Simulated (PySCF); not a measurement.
Ions at one geometry of Hg(CN)2

PySCF 2.14.0, RKS PBE0, Hg def2-SVP with ECP60, C def2-SVP, N def2-SVP; non-relativistic Hamiltonian with scalar-relativistic core potentials where named; density fitting; no spin-orbit coupling; singlets restricted, open shells unrestricted. The geometry is relaxed for charge 0, singlet, vacuum:

```xyz
5

Hg    0.0000    0.0000    0.6427
C     2.0165    0.0000    0.6424
N     3.1767    0.0000    0.6412
C    -2.0165    0.0000    0.6424
N    -3.1767    0.0000    0.6412
```

Energies count from the relaxed state; an electron taken off or put on is at rest in vacuum. Charges and spins are Mulliken's.

| state | energy (eV) | spin squared | charge on Hg1 (e) | spin on Hg1 (e) | dipole about the centre of mass (D) |
| --- | --- | --- | --- | --- | --- |
| charge 0, singlet, vacuum | 0.00 | 0.00 | 0.70 | 0.00 | 0.00 |
| charge -1, doublet, vacuum | -0.38 | 0.76 | -0.06 | 0.79 | 0.00 |

Question: What does the state charge +1, doublet, vacuum give?

Answer: energy (eV) 12.18, spin squared 0.76, charge on Hg1 (e) 0.90, spin on Hg1 (e) 0.01, dipole about the centre of mass (D) 0.01.

With an electron taken off (doublet) the charges change, summed by element, by Hg +0.20 e, C +0.40 e, N +0.40 e. The vertical ionisation energy is 12.18 eV, against −ε(HOMO) = 10.02 eV of the relaxed state. The level lies 2.2 eV too high, as is usual for semilocal functionals and global hybrids, which keep a self-interaction error.

With an electron put on (doublet) the charges change, summed by element, by Hg -0.76 e, C +0.03 e, N -0.27 e. The vertical electron affinity is 0.38 eV, against −ε(LUMO) = 2.04 eV of the relaxed state. The basis has no diffuse functions, which an added electron needs. The added electron's level lies above zero.

Open shells may have lower solutions than those found.

Time and hardware: 4 timed runs behind this (inputs of 5 atoms) took 1.7 to 26 s of wall time each, on 2 threads of Arm Neoverse V1. The hosts were shared with other jobs.
